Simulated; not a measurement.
An input meant for the cluster Ti2F2 (charge 0, singlet).

```yaml
crystal:
  periodic: [false, false, false]
  atoms:
    - {symbol: Ti, position_ang: [1.068794, -0.268641, 0.307015]}
    - {symbol: Ti, position_ang: [-0.256277, 0.024527, -1.114914]}
    - {symbol: F, position_ang: [-0.724504, -1.091601, 0.450612]}
    - {symbol: F, position_ang: [-0.088012, 1.335715, 0.357277]}
basis:
  gaussian: {orbitals: 6-31G}
hamiltonian: {xc: {name: HF}}
correlation: {method: mp2, frozen_orbitals: {Ti: 0}}
scf: {omitted_lower_state_checks: [starts]}
```

```sh
$ dft run in.yaml --threads 4 --pin off --events-out ev --progress --plain --max-ram 3916MiB
```

Shortened log:

```
Functional definition: HF
Error: "frozen_orbitals" has no count for F
```

Task: Something in this input is off. What?

Result: Frozen orbitals are typed for one element alone, and the program wants a count for each (the count typed has to fit that element's core, too). The program refused the input.

Time and hardware: the run behind this (4 atoms in its input) lasted 0.05 s of wall time on 4 threads of Arm Neoverse V1. The host was shared with other jobs. The program was a development build.
